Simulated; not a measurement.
Coulomb parameter of the 5f shell of neutral einsteinium in the model configuration [Rn] 5f10 7s2 7p1, as a second difference U = [E(n + 0.25) + E(n - 0.25) - 2 E(n)] / (0.25)^2 with all orbitals relaxed. "Bare": the charge of the atom changes with n. "Screened": the 7p shell takes up the change at fixed total charge, which measures U(5f,5f) + U(7p,7p) - 2 U(5f,7p). Method: scalar-relativistic Kohn-Sham, PBEsol, spin-unpolarised, spherical densities, point nucleus; computed with a radial shooting solver on a logarithmic mesh with Libxc functionals. Estimate both.

Answer. U(bare) = 11.946 eV, U(screened by 7p) = 6.407 eV, against the Slater integral F0(5f,5f) = 22.527 eV with frozen orbitals. The step up makes a negative ion, whose loosely bound charge lowers the bare value.

Time and hardware: 5 timed runs behind this needed 0.16 to 0.17 s of wall time each (median 0.16 s), on one thread (processor not recorded).
